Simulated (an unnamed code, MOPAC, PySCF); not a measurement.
germanene flake of 1 rings (a six-membered ring, drawn like benzene but puckered in this GFN2-xTB geometry, with every second Ge–H bond standing steeply out of the ring) `[GeH]1=[GeH][GeH]=[GeH][GeH]=[GeH]1`, neutral singlet in the gas phase. 

Cartesian coordinates (Å):
```xyz
12

Ge    -1.6277    -0.7047    -1.1980
Ge    -2.3486     1.5108    -0.2335
Ge     0.0995     2.0954    -0.0679
Ge     2.4739     1.3569     0.3446
Ge     1.8009    -0.8661    -0.6353
Ge     0.0203    -2.6071    -1.0368
H     -3.0442    -1.5254    -1.1739
H     -1.7563     0.6385     1.0496
H      0.0223     3.3711     0.9469
H      1.5739     0.6178     1.5170
H      2.9901    -1.8078    -0.0344
H     -0.2041    -2.0795     0.5215
```
Charge 0, spin multiplicity 1.

All levels are single points at this geometry (GFN2-xTB); Pople sets use spherical d functions. Orbital energies aren't observables, and empty levels follow the basis.

PBE0-D3(BJ)/def2-SVP in the unnamed code gives HOMO (eV) = -6.07.

Problem. Estimate the HOMO (eV) from each of these levels: PBE-D3(BJ)/def2-SVP in the unnamed code; B3LYP/6-31G* in PySCF; PBE/6-31G* in PySCF; HF/6-31G* in PySCF; AM1 in MOPAC; PM3 in MOPAC; PM6 in MOPAC; PM7 in MOPAC.

Solution. 
```
level                          HOMO (eV)
-----------------------------  ---------
PBE-D3(BJ)/def2-SVP in unnamed     -5.25
B3LYP/6-31G* in PySCF              -5.78
PBE/6-31G* in PySCF                -5.20
HF/6-31G* in PySCF                 -7.65
AM1 in MOPAC                       -8.75
PM3 in MOPAC                       -9.48
PM6 in MOPAC                       -7.68
PM7 in MOPAC                       -8.58
```
